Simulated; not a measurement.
Gas-phase electronic energies from the program, PBE0-D4/def2-TZVP geometries. CBS: MP2 limit from def2 TZ/QZ plus the TZ coupled-cluster correction, frozen cores. This one scheme is used for every species. Functionals use def2-TZVPP. Each species was taken in one conformer, which may not be the lowest.

Reaction (ligand exchange at the Si–N bond): `CC[SiH2]N` + `O[SiH3]` → `CC[SiH2]O[SiH3]` + NH₃

```tsv
level	ΔE (kcal/mol)
ωB97X-V	-15.6
B2PLYP	-15.6
```

Question: What does CCSD(T)/CBS give? (Best estimate.)

Answer: the program gave: -16.1 kcal/mol. The listed levels differ from it by 0.5, 0.5 kcal/mol.

Largest T1 diagnostic among the species: 0.011.

In def2-TZVPP, CCSD(T) changes the Hartree–Fock value by +1.3 kcal/mol (the triples alone add +0.2 kcal/mol) and MP2 changes it by +1.5 kcal/mol. From PBE to PBE0 (25 % exact exchange), in def2-TZVPP and without D4, ΔE moves by −0.7 kcal/mol. The D4 term adds −1.6 kcal/mol with B3LYP and −1.0 kcal/mol with PBE0; it sums over pairs of atoms, weighted by their polarisabilities, and B3LYP, whose exchange is more repulsive, gets the larger term.

B3LYP here is the variant with VWN-RPA as its local correlation; programs differ in this.

CCSD(T)/CBS has its own doubt, a few kJ/mol and more with outer-core shells, so smaller differences from it don't rank the levels.

Wall times of runs on species here (4 to 15 atoms): PBE0-D4/def2-TZVPP single point (4 runs), 0.46 to 2.8 s each on 2 to 4 threads, plus one NVIDIA H100 GPU for one of the runs; PBE0-D4/def2-TZVP vibrational analysis (3 runs), 7.5 s to 2.2 min each on 2 to 4 threads. They ran on AMD EPYC 7R13 or Arm Neoverse V1 (where recorded). Some hosts and some GPUs were shared, and the program was a development build.
